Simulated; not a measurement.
Computed with an electronic-structure code on PBE0-D4/def2-TZVP structures; ΔE is electronic, products minus reactants. CBS: MP2 limit from def2 TZ/QZ plus the TZ coupled-cluster correction, frozen cores. This one scheme is used for every species. def2 core potentials past Kr. For Sn outer-core shells are correlated without core-valence functions, which leaves a few kJ/mol of doubt a bond. Each species was taken in one conformer, which may not be the lowest.

Reaction (cleavage of the Si–Sn bond): `[CH3][SnH]([AlH2])[SiH3]` + `OB(F)F` → `FB(F)O[SiH3]` + `[CH3][SnH2][AlH2]`

`[CH3][SnH]([AlH2])[SiH3]`:

Z-matrix (Å, degrees):
```
C
Sn 1 2.157
H 1 1.090 2 109.7
H 1 1.090 2 109.8 3 120.0
H 1 1.090 2 110.0 3 -120.0
Al 2 2.656 1 113.8 3 -178.1
Si 2 2.573 1 107.5 3 -54.9
H 2 1.719 1 107.1 3 58.6
H 6 1.590 2 120.6 1 19.8
H 6 1.589 2 120.7 1 -162.1
H 7 1.489 2 111.3 1 54.7
H 7 1.490 2 110.2 1 -65.0
H 7 1.488 2 111.1 1 175.5
```

`OB(F)F`:

Cartesian coordinates in Å:
```
O -0.022 -1.016 0.040
B 0.135 0.299 -0.199
F 0.844 0.689 -1.238
F -0.404 1.230 0.579
H -0.553 -1.202 0.818
```

`FB(F)O[SiH3]`:

```xyz
8

F     2.137    1.546    0.799
B     1.362    0.518    0.513
F     1.858   -0.698    0.708
O     0.123    0.711    0.043
Si   -1.103   -0.311   -0.416
H    -1.508   -1.151    0.737
H    -2.224    0.552   -0.848
H    -0.644   -1.167   -1.536
```

`[CH3][SnH2][AlH2]`:

Cartesian coordinates in Å:
```
C 0.961 0.402 -1.490
Sn -0.628 0.553 -0.047
Al -0.467 -1.190 1.958
H 0.827 1.156 -2.265
H 1.923 0.558 -1.002
H 0.955 -0.586 -1.950
H -0.624 2.165 0.549
H -2.112 0.385 -0.897
H 0.782 -2.167 2.091
H -1.616 -1.277 3.052
```

| species | CCSD/def2-TZVPP energy (Eh) |
| --- | --- |
| `[CH3][SnH]([AlH2])[SiH3]` | -788.10766 |
| `OB(F)F` | -300.16636 |
| `FB(F)O[SiH3]` | -590.44914 |
| `[CH3][SnH2][AlH2]` | -497.84721 |

Task: Work out ΔE.

Result: ΔE = (-590.44914) + (-497.84721) − (-788.10766) − (-300.16636) = -0.02233 Eh = -58.6 kJ/mol. CCSD(T)/CBS gives -51.0 kJ/mol.

Largest T1 diagnostic among the species: 0.012.

In def2-TZVPP, CCSD(T) changes the Hartree–Fock value by +28.7 kJ/mol (the triples alone add +4.2 kJ/mol) and MP2 changes it by +29.5 kJ/mol. From BLYP to BHLYP (50 % exact exchange), in def2-TZVPP and without D4, ΔE moves by −14.8 kJ/mol. The D4 term adds +3.7 kJ/mol with B3LYP and +2.4 kJ/mol with PBE0; it sums over pairs of atoms, weighted by their polarisabilities, and B3LYP, whose exchange is more repulsive, gets the larger term.

B3LYP here is the variant with VWN-RPA as its local correlation; programs differ in this.

Wall times of runs on species here (5 to 13 atoms): PBE0-D4/def2-TZVPP single point (4 runs), 0.75 to 4.5 s each; PBE0-D4/def2-TZVP relaxation (4 runs), 7 s to 2.5 min each; CCSD(T)/def2-TZVPP single point (4 runs), 7 s to 2.8 min each; PBE0-D4/def2-TZVP vibrational analysis (4 runs), 20 s to 3.9 min each. They ran on 2 to 4 threads of various Arm Neoverse and Intel Xeon processors (where recorded). Some hosts were shared, and the program was a development build.
